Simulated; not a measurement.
Input (CCSD(T)/cc-pVTZ):

Input:
```yaml
crystal:
  periodic: [false, false, false]
  atoms:
    - {symbol: Si, position_ang: [0.28344064, 0.30471263, 0.59046993]}
    - {symbol: F, position_ang: [1.03207766, 1.44351801, -0.14563200]}
    - {symbol: Cl, position_ang: [-0.77981577, -1.01515524, -0.40917007]}
basis:
  gaussian:
    orbitals: cc-pVTZ
total_charge: 1
magnetization: {spin_polarized: true, initial_magnetization: 1}
correlation: {method: ccsd_t, electrons: outside_noble_gas}
```

Output:

```
Functional definition: HF
integrals: 0.16 GiB planned
600 factors; integrals over basis functions are off by at most 9.2e-4 eV
mean field: 0.25 GiB planned
mean field evaluation 1: about -23061.7803 eV, gradient 3.8e1 eV
mean field evaluation 2: about -23061.7916 eV, gradient 3.8e1 eV
mean field evaluation 4: about -23066.7804 eV, gradient 2.5e0 eV
mean field evaluation 8: about -23066.8922 eV, gradient 2.2e-1 eV
mean field evaluation 16: about -23066.8500 eV, gradient 1.1e0 eV
mean field evaluation 32: about -23063.2323 eV, gradient 9.2e-2 eV
mean field evaluation 64: about -23063.2433 eV, gradient 2.8e-1 eV
mean field -23066.89340022 eV, -847.6926971562 hartree, gradient 9.8e-6 eV, S^2 0.758554; 0 other end points of the search recorded, 0 dependent functions left out
11 core orbitals not correlated
reference -23066.89340022 eV, -847.6926971562 hartree; 9, 8 occupied and 78, 79 virtual orbitals, 600 factors
second order -13.75945317 eV of doubles, -0.00000000 eV of singles
coupled cluster: 0.43 GiB planned
cycle   1  -13.85446172 eV  change   -9.5e-2 eV  update   8.9e-2
cycle   2  -14.16278709 eV  change   -3.1e-1 eV  update   3.0e-2
cycle   3  -14.26248832 eV  change   -1.0e-1 eV  update   1.9e-2
cycle   4  -14.25309379 eV  change    9.4e-3 eV  update   6.2e-3
cycle   5  -14.24889918 eV  change    4.2e-3 eV  update   2.9e-3
cycle   6  -14.25099581 eV  change   -2.1e-3 eV  update   1.4e-3
cycle   7  -14.25103858 eV  change   -4.3e-5 eV  update   6.6e-4
cycle   8  -14.25120002 eV  change   -1.6e-4 eV  update   3.1e-4
cycle   9  -14.25126520 eV  change   -6.5e-5 eV  update   1.4e-4
cycle  10  -14.25114605 eV  change    1.2e-4 eV  update   6.8e-5
cycle  11  -14.25120999 eV  change   -6.4e-5 eV  update   3.1e-5
cycle  12  -14.25120895 eV  change    1.0e-6 eV  update   1.4e-5
perturbative correction -0.56178198 eV, -0.0206451068 hartree
Total energy: -23081.70639115 eV, -848.2370645322 hartree
```
